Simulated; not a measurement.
Values are calculated unless marked as measured or tabulated.
The calcium ion Ca4+, configuration [Ne] 3p4 4f2 (not the ground configuration). Level of theory: scalar-relativistic Kohn-Sham, SCAN, spin-polarised, spherical densities, finite nucleus; open shells are filled with parallel spins first; meta-GGA in the generalised Kohn-Sham scheme; Fermi nuclear charge, rms radius 3.4776 fm (a radial shooting solver on a logarithmic mesh with Libxc functionals).

Normalised radial functions P(r) = r R(r), r in bohr:

r,2s down,2p up,3p up
0.00424,0.2049,0.0047,0.0019
0.005477,0.2573,0.0077,0.0030
0.007132,0.3229,0.0126,0.0050
0.009287,0.4008,0.0208,0.0082
0.01209,0.4905,0.0340,0.0135
0.01575,0.5888,0.0552,0.0219
0.0205,0.6886,0.0888,0.0352
0.02649,0.7745,0.1392,0.0551
0.03449,0.8313,0.2175,0.0860
0.04491,0.8262,0.3325,0.1312
0.05848,0.7223,0.4942,0.1942
0.07614,0.4838,0.7084,0.2763
0.09915,0.0904,0.9716,0.3739
0.1281,-0.4192,1.2502,0.4697
0.1668,-0.9986,1.5131,0.5418
0.2172,-1.4939,1.6792,0.5440
0.2828,-1.7375,1.6710,0.4269
0.3682,-1.6344,1.4524,0.1596
0.4794,-1.2319,1.0668,-0.2379
0.6193,-0.7340,0.6475,-0.6595
0.8064,-0.3179,0.3014,-0.9804
1.05,-0.0957,0.1023,-1.0403
1.367,-0.0183,0.0229,-0.8132
1.78,-0.0020,0.0029,-0.4586
2.3,-0.0001,0.0002,-0.1829
2.995,0.0000,0.0000,-0.0451
3.9,0.0000,0.0000,-0.0062
5.078,0.0000,0.0000,-0.0004
6.612,0.0000,0.0000,0.0000
8.61,0.0000,0.0000,0.0000

2s down: eigenvalue -508.49 eV, 1 radial node at r = 0.104 bohr, <r> = 0.361 bohr, 90 % of the charge inside 0.561 bohr. 2p up: eigenvalue -428.00 eV, 0 radial nodes, <r> = 0.325 bohr, 90 % of the charge inside 0.535 bohr. 3p up: eigenvalue -98.849 eV, 1 radial node at r = 0.413 bohr, <r> = 1.09 bohr, 90 % of the charge inside 1.63 bohr.

Empty levels of this run are not shown, since the potential may be unsettled where no density lies.

Time and hardware: the calculation behind this took 0.17 s of wall time on one thread (processor not recorded).
